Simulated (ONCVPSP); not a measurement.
Plane-wave convergence, ONCV potential for thallium

```json
{
 "Element": "thallium",
 "Generator": "ONCVPSP 4.0.1",
 "Type": "optimised norm-conserving Vanderbilt (ONCV)",
 "Functional": "PBE",
 "Relativity": "scalar-relativistic",
 "Frozen core": "[Kr] 4d10 4f14",
 "Valence charge": "21",
 "Reference configuration": "5s2 5p6 5d10 6s1 6p2",
 "Partial waves": "5s+6s: rc 1.35 bohr, ncon 4, nbas 7, qcut 9.3 1/bohr, 2 projectors; 5p+6p: rc 1.30 bohr, ncon 3, nbas 6, qcut 11.8 1/bohr, 2 projectors; 5d: rc 1.60 bohr, ncon 4, nbas 9, qcut 10.3 1/bohr, 2 projectors, debl 0.3 Ha",
 "Local potential": "polynomial inside 1.25 bohr (lpopt 5, dvloc0 -1 Ha)",
 "Core correction": "none"
}
```

In the d channel the program set the typed energies aside and used -0.637, 0.250 Ha.

Q: For each optimised wave give the share of its norm inside rc, the residual kinetic energy above qcut (Ha) and the cutoffs (Ha) for errors of 10, 1, 0.1 and 0.01 mHa per electron.

A:

```tsv
wave	norm inside rc	residual KE	10 mHa	1 mHa	0.1 mHa	0.01 mHa
5s	0.941	6.3e-06	27.1	33.3	38.0	43.0
6s	0.068	1.0e-05	24.3	32.2	38.1	43.8
5p	0.824	3.4e-07	37.7	47.7	55.5	61.9
6p	0.026	4.3e-08	21.4	37.8	48.1	55.9
5d	0.715	5.2e-09	19.2	24.6	29.1	32.8
d projector 2	0.047	1.0e-09	13.7	19.8	24.9	29.1
```

The occupied waves need 48 Ha and 55 Ha for 1 and 0.1 mHa. 1 of 4 tests not solved or not reliable.

Timing: the ONCVPSP run behind this took 3 s of wall time on one thread (processor not recorded).
